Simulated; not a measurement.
`[CH3][GeH]([OH])[Cl]` and `[CH3][Ge]([OH])([OH])[Cl]` differ in one atom or group.

PBE0-D4/def2-TZVP geometries, multiplicity 1. Each molecule was computed in one conformer, which needn't be the lowest.

Scalar relativity is left out up to krypton.

```
                           property  `[CH3][GeH]([OH])[Cl]`
 HOMO energy (PBE0/def2-TZVPP) / eV                   -8.52
  HOMO energy (PBE/def2-TZVPP) / eV                   -7.08
  LUMO energy (PBE/def2-TZVPP) / eV                   -0.60
HOMO–LUMO gap (PBE/def2-TZVPP) / eV                    6.48
LUMO energy (B3LYP/def2-TZVPP) / eV                    0.04
HOMO energy (B3LYP/def2-TZVPP) / eV                   -8.28
```

Question: Give the same properties after the change, and the shifts. (Estimate.)

Answer: The calculation gave: 
```json
{"property": "HOMO energy (PBE0/def2-TZVPP) / eV", "`[CH3][Ge]([OH])([OH])[Cl]`": "-8.89", "shift": "-0.37"}
{"property": "HOMO energy (PBE/def2-TZVPP) / eV", "`[CH3][Ge]([OH])([OH])[Cl]`": "-7.25", "shift": "-0.17"}
{"property": "LUMO energy (PBE/def2-TZVPP) / eV", "`[CH3][Ge]([OH])([OH])[Cl]`": "-0.90", "shift": "-0.30"}
{"property": "HOMO–LUMO gap (PBE/def2-TZVPP) / eV", "`[CH3][Ge]([OH])([OH])[Cl]`": "6.34", "shift": "-0.14"}
{"property": "LUMO energy (B3LYP/def2-TZVPP) / eV", "`[CH3][Ge]([OH])([OH])[Cl]`": "-0.29", "shift": "-0.33"}
{"property": "HOMO energy (B3LYP/def2-TZVPP) / eV", "`[CH3][Ge]([OH])([OH])[Cl]`": "-8.61", "shift": "-0.33"}
```

With PBE0 the HOMO falls by 0.37 eV and the LUMO falls by 0.32 eV, so the gap widens by about 0.05 eV. PBE moves the HOMO by -0.17 eV and ωB97M-V by -0.43 eV. The zero-point energy changes by 15.6 kJ/mol with +3 modes.

B3LYP here is the variant with VWN-RPA as its local correlation; programs differ in this.

Positive LUMOs are unbound, so they and the gaps depend on the basis.

Wall-clock times of runs on species here (9 to 10 atoms): PBE0-D4/def2-TZVPP single point (2 runs), 2.7 to 5.5 s each; B97M-V/def2-TZVPP single point (2 runs), 8 to 11 s each; wB97M-V/def2-TZVPP single point (2 runs), 9.5 to 15 s each; PBE0-D4/def2-TZVP relaxation (2 runs), 22 to 51 s each; PBE0-D4/def2-TZVP vibrational analysis (2 runs), 1.8 to 3.1 min each. They ran on 4 threads of Arm Neoverse V2 (where recorded). Some hosts were shared, and the program was a development build.
